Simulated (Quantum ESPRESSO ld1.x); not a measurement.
Np44+, configuration [Kr] 4d10 4f3. Calculated with ld1.x of Quantum ESPRESSO 7.5: Dirac Kohn-Sham, LDA (Slater exchange, Perdew-Zunger correlation), spin-unpolarised, spherical densities, point nucleus; open shells are shared between the two j in proportion to 2j + 1.

Unscreened Slater integrals over Kohn-Sham orbitals (cm^-1). Large and small components are both included.

integral          value
F0(4f7/2,4f7/2)  663850
F2(4f7/2,4f7/2)  356320
F4(4f7/2,4f7/2)  233780
F6(4f7/2,4f7/2)  171460
F0(4f7/2,4f5/2)  667790
F2(4f7/2,4f5/2)  357730
F4(4f7/2,4f5/2)  234530
G2(4f7/2,4f5/2)  353610
G4(4f7/2,4f5/2)  231940
G6(4f7/2,4f5/2)  170100
F0(4f7/2,4d5/2)  628930
F2(4f7/2,4d5/2)  312540
F4(4f7/2,4d5/2)  202640
G1(4f7/2,4d5/2)  313590
G3(4f7/2,4d5/2)  218460
G5(4f7/2,4d5/2)  161150
F0(4f7/2,4d3/2)  637940
F2(4f7/2,4d3/2)  318890
G3(4f7/2,4d3/2)  225450
G5(4f7/2,4d3/2)  165700
F0(4f7/2,4p3/2)  625270
F2(4f7/2,4p3/2)  312730
G2(4f7/2,4p3/2)  239920
G4(4f7/2,4p3/2)  177880
F0(4f5/2,4f5/2)  671840
F2(4f5/2,4f5/2)  359270
F4(4f5/2,4f5/2)  235390
F0(4f5/2,4d5/2)  632210
F2(4f5/2,4d5/2)  312300
F4(4f5/2,4d5/2)  201870
G1(4f5/2,4d5/2)  309740
G3(4f5/2,4d5/2)  215860
G5(4f5/2,4d5/2)  159250
F0(4f5/2,4d3/2)  641400
F2(4f5/2,4d3/2)  318850
G1(4f5/2,4d3/2)  326460
G3(4f5/2,4d3/2)  225620
F0(4f5/2,4p3/2)  628410
F2(4f5/2,4p3/2)  312320
G2(4f5/2,4p3/2)  237120
G4(4f5/2,4p3/2)  175970
F0(4d5/2,4d5/2)  609970
F2(4d5/2,4d5/2)  310000
F4(4d5/2,4d5/2)  210810
F0(4d5/2,4d3/2)  617760
F2(4d5/2,4d3/2)  312980
G2(4d5/2,4d3/2)  310320
G4(4d5/2,4d3/2)  211130
F0(4d5/2,4p3/2)  606290
F2(4d5/2,4p3/2)  309100
G1(4d5/2,4p3/2)  381250
G3(4d5/2,4p3/2)  244740
F0(4d3/2,4d3/2)  626020
F2(4d3/2,4d3/2)  316750
F0(4d3/2,4p3/2)  613810
F2(4d3/2,4p3/2)  311300
G1(4d3/2,4p3/2)  377500
G3(4d3/2,4p3/2)  243290
F0(4p3/2,4p3/2)  604520
F2(4p3/2,4p3/2)  313110

Time and hardware: the run behind this needed 1.3 s of wall time on one thread (processor not recorded).
